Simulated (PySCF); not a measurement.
Computed vibrations of [RaH3(H2O)]−

[RaH3(H2O)]− (singlet). PySCF 2.14.0, RKS PBE0, Ra CRENBL with ECP78, H def2-SVP, O def2-SVP; non-relativistic Hamiltonian with scalar-relativistic core potentials where named; density fitting; no spin-orbit coupling. Central differences of gradients.

```xyz
7

Ra    0.0669   -0.1378    0.1378
H     0.6388    2.3639    0.4030
H    -1.0609   -1.7909    1.7909
H     0.6388   -0.4030   -2.3639
O    -0.9192    1.7207   -1.7207
H    -0.3157    2.2682   -1.1592
H    -0.3157    1.1592   -2.2682
```

Run from Python with OMP_NUM_THREADS=2. Where DIIS fails, smearing, a level shift and second-order steps follow.
It took 40 s on 2 threads of Intel(R) Xeon(R) Platinum 8488C (Sapphire Rapids) (shared host).

**Question.** What are the harmonic wavenumbers and infrared intensities?

**Answer.** Modes are labelled in Cs; negative numbers are unstable modes, those under 60 cm⁻¹ near the noise; a finer grid moves soft modes by up to 10 cm⁻¹.
```json
{"cm⁻¹": "137", "km/mol": "450.7", "symmetry": "a'"}
{"cm⁻¹": "143", "km/mol": "73.0", "symmetry": "a''"}
{"cm⁻¹": "215", "km/mol": "112.4", "symmetry": "a'"}
{"cm⁻¹": "273", "km/mol": "355.3", "symmetry": "a''"}
{"cm⁻¹": "385", "km/mol": "448.9", "symmetry": "a'"}
{"cm⁻¹": "483", "km/mol": "865.3", "symmetry": "a'"}
{"cm⁻¹": "698", "km/mol": "17.8", "symmetry": "a''"}
{"cm⁻¹": "754", "km/mol": "139.5", "symmetry": "a'"}
{"cm⁻¹": "791", "km/mol": "755.4", "symmetry": "a''"}
{"cm⁻¹": "850", "km/mol": "1358.2", "symmetry": "a'"}
{"cm⁻¹": "964", "km/mol": "440.9", "symmetry": "a''"}
{"cm⁻¹": "992", "km/mol": "238.6", "symmetry": "a'"}
{"cm⁻¹": "1645", "km/mol": "40.2", "symmetry": "a'"}
{"cm⁻¹": "3379", "km/mol": "283.3", "symmetry": "a'"}
{"cm⁻¹": "3424", "km/mol": "583.1", "symmetry": "a''"}
```

**Question.** Is this a minimum?

**Answer.** Yes. Ideal gas at 298.15 K and 1 bar: S = 329.1 J/(mol K), Cp = 91.0 J/(mol K), H − H(0 K) = 18.6 kJ/mol (rigid rotor, harmonic modes, spin degeneracy alone).
